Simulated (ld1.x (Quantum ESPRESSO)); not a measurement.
**How hard is this cadmium (Cd) ultrasoft potential?**

Cd (Z = 48), ultrasoft, made with ld1.x (Quantum ESPRESSO) 7.5 (PBE, scalar-relativistic). Core [Kr], reference 4d10 5s1.5 5p0 (charge +0.5). Waves: 5s (bound): rcut 1.75, rcutus 2.30 bohr; 5s channel at -0.35 Ry: rcut 1.75, rcutus 2.30 bohr; 5p (bound, empty): rcut 2.40, rcutus 2.95 bohr; 5p channel at 0.14 Ry: rcut 2.40, rcutus 2.95 bohr; 4d (bound): rcut 1.30, rcutus 1.55 bohr; 4d channel at 1.65 Ry: rcut 1.30, rcutus 1.55 bohr. Local part: all-electron potential smoothed inside 2.25 bohr (lloc = -1). Core correction: none. Augmentation charge: PSQ, inside the norm-conserving radii.

The pseudo-atom Hamiltonian at the reference potential is diagonalised in spherical Bessel functions j_l(qr) that vanish at 20 bohr, with q² up to the cutoff. All-electron valence levels (Ry): 5s -0.6785, 5p -0.3018, 4d -1.1725.

Question: How do the lowest levels (Ry) of each channel move with the cutoff, and are there ghosts?

Answer:

```json
{"cutoff (Ry)": "8", "s #1": "-0.6783", "p #1": "-0.3018", "d #1": "-0.1723", "d #2": "-0.0114", "f #1": "0.0349", "Σ f·Δε (mRy)": "10003.3"}
{"cutoff (Ry)": "15", "s #1": "-0.6785", "p #1": "-0.3018", "d #1": "-0.6296", "d #2": "-0.0309", "f #1": "0.0349", "Σ f·Δε (mRy)": "5429.5"}
{"cutoff (Ry)": "30", "s #1": "-0.6785", "p #1": "-0.3018", "d #1": "-1.1220", "d #2": "-0.0373", "f #1": "0.0349", "Σ f·Δε (mRy)": "506.0"}
{"cutoff (Ry)": "45", "s #1": "-0.6785", "p #1": "-0.3018", "d #1": "-1.1712", "d #2": "-0.0382", "f #1": "0.0349", "Σ f·Δε (mRy)": "13.7"}
{"cutoff (Ry)": "70", "s #1": "-0.6785", "p #1": "-0.3018", "d #1": "-1.1724", "d #2": "-0.0382", "f #1": "0.0349", "Σ f·Δε (mRy)": "2.3"}
{"cutoff (Ry)": "100", "s #1": "-0.6785", "p #1": "-0.3018", "d #1": "-1.1725", "d #2": "-0.0382", "f #1": "0.0349", "Σ f·Δε (mRy)": "0.7"}
{"cutoff (Ry)": "400", "s #1": "-0.6785", "p #1": "-0.3018", "d #1": "-1.1726", "d #2": "-0.0382", "f #1": "0.0349", "Σ f·Δε (mRy)": "0.0"}
```

Result: no extra level below or beside the all-electron valence levels (s, p, d, f tested); 10 mRy is reached at 50 Ry and 1 mRy at 80 Ry.

The calculation behind this took 1.8 s of wall time on one thread (processor not recorded).
